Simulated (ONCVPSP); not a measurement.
## How hard is this Sc (Z = 21) ONCV potential?

```json
{
  "Element": "Sc",
  "Generator": "ONCVPSP 4.0.1",
  "Type": "optimised norm-conserving Vanderbilt (ONCV)",
  "Functional": "PBE",
  "Relativity": "scalar-relativistic",
  "Frozen core": "[Ne]",
  "Valence charge": "11",
  "Reference configuration": "3s2 3p6 3d2 4s1",
  "Partial waves": "3s+4s: rc 1.80 bohr, ncon 4, nbas 8, qcut 6 1/bohr, 2 projectors; 3p: rc 1.25 bohr, ncon 4, nbas 9, qcut 5.3 1/bohr, 2 projectors, debl 2.2 Ha; 3d: rc 2.40 bohr, ncon 4, nbas 9, qcut 6.6 1/bohr, 3 projectors, debl 0.8 Ha; f scattering state at 0.07 Ha: rc 2.20 bohr, ncon 4, nbas 9, qcut 5.6 1/bohr, 1 projector",
  "Local potential": "polynomial inside 0.95 bohr (lpopt 5, dvloc0 1 Ha)",
  "Core correction": "none"
}
```

Q: For each optimised wave give the share of its norm inside rc, the residual kinetic energy above qcut (Ha) and the cutoffs (Ha) for errors of 10, 1, 0.1 and 0.01 mHa per electron.

A:

```json
{"wave": "3s", "norm inside rc": "0.944", "residual KE": "1.5e-05", "10 mHa": "4.8", "1 mHa": "11.6", "0.1 mHa": "15.3", "0.01 mHa": "22.1"}
{"wave": "4s", "norm inside rc": "0.040", "residual KE": "1.1e-05", "10 mHa": "3.4", "1 mHa": "7.2", "0.1 mHa": "14.3", "0.01 mHa": "18.5"}
{"wave": "3p", "norm inside rc": "0.615", "residual KE": "3.4e-03", "10 mHa": "12.2", "1 mHa": "16.7", "0.1 mHa": "45.9", "0.01 mHa": "124.1"}
{"wave": "p projector 2", "norm inside rc": "0.131", "residual KE": "3.3e-03", "10 mHa": "12.0", "1 mHa": "16.3", "0.1 mHa": "32.9", "0.01 mHa": "96.3"}
{"wave": "3d", "norm inside rc": "0.627", "residual KE": "1.3e-05", "10 mHa": "12.6", "1 mHa": "15.7", "0.1 mHa": "18.2", "0.01 mHa": "43.9"}
{"wave": "d projector 2", "norm inside rc": "0.121", "residual KE": "6.6e-06", "10 mHa": "13.1", "1 mHa": "16.5", "0.1 mHa": "19.1", "0.01 mHa": "21.5"}
{"wave": "d projector 3", "norm inside rc": "0.263", "residual KE": "7.2e-05", "10 mHa": "15.7", "1 mHa": "18.9", "0.1 mHa": "21.6", "0.01 mHa": "30.8"}
{"wave": "f projector 1", "norm inside rc": "0.000", "residual KE": "1.8e-09", "10 mHa": "0.2", "1 mHa": "0.4", "0.1 mHa": "0.8", "0.01 mHa": "2.0"}
```

The occupied waves need 17 Ha and 46 Ha for 1 and 0.1 mHa. Rows with under 1 % of the norm inside rc give no meaningful cutoff. 2 of 4 tests not solved or not reliable.

Timing: the ONCVPSP run behind this took 6.8 s of wall time on one thread (processor not recorded).
